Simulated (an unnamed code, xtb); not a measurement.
Ligand exchange: GaH(CH3)2 + C2H3N → Ga(CH3)2(NH2) + C2H2

Species: GaH(CH3)2, singlet; C2H3N `C#CN`, singlet; Ga(CH3)2(NH2), singlet; C2H2 `C#C`, singlet. The partners trade H for NH2: Ga–H and C–NH2 bonds give way to Ga–NH2 and C–H.

Shapes, held fixed at every level: PBE0-D4/def2-TZVP. Programs: unnamed code, xtb 6.7.1. Electronic energies: no zero-point or thermal term.

Q: Estimate ΔE of this reaction.

A: The highest level, CCSD(T)/def2-TZVPP, gives ΔE = -119.1 kJ/mol; the levels span -119.1 to +59.8. They disagree on the sign: 1 of 8 are positive. GFN0-xTB strays far from the other rows. The column of differences is taken from that level and isn't an error. No measured value is set beside it here. Relativity is left out for Ga. Outer-core shells of Ga are correlated, in sets that cover them unevenly. CCSD(T)/def2-TZVPP lies outside the range of all other levels here, so it shouldn't be taken on trust. Core time is wall time times threads, on shared x86 and Arm servers, and rough.

```csv
level,kind,ΔE (kJ/mol),less CCSD(T)/def2-TZVPP,core time (sum over the molecules)
GFN0-xTB,semi-empirical,+59.8,+178.9,–
HF/def2-TZVPP,Hartree–Fock,-102.1,+17.0,–
PBE-D4/def2-TZVPP,GGA,-91.5,+27.6,16 s
r2SCAN-D4/def2-TZVPP,meta-GGA,-100.9,+18.2,31 s
B3LYP-D4/def2-TZVPP,global hybrid,-101.1,+18.0,31 s
BHLYP-D4/def2-TZVPP,global hybrid,-103.5,+15.6,20 s
B2PLYP/def2-TZVPP,double hybrid,-109.4,+9.7,36 s
CCSD(T)/def2-TZVPP,coupled cluster or CI,-119.1,0.0,16 min
```

Timing: 39 timed runs behind this, on 1 to 4 threads of various Arm Neoverse and Intel Xeon processors (where recorded). Of these: CCSD(T)/def2-TZVPP single point in the unnamed code (4 runs, 4 to 12 atoms), 1.1 s to 3.8 min each on 2 to 4 threads. Some hosts were shared, and the unnamed code was a development build.
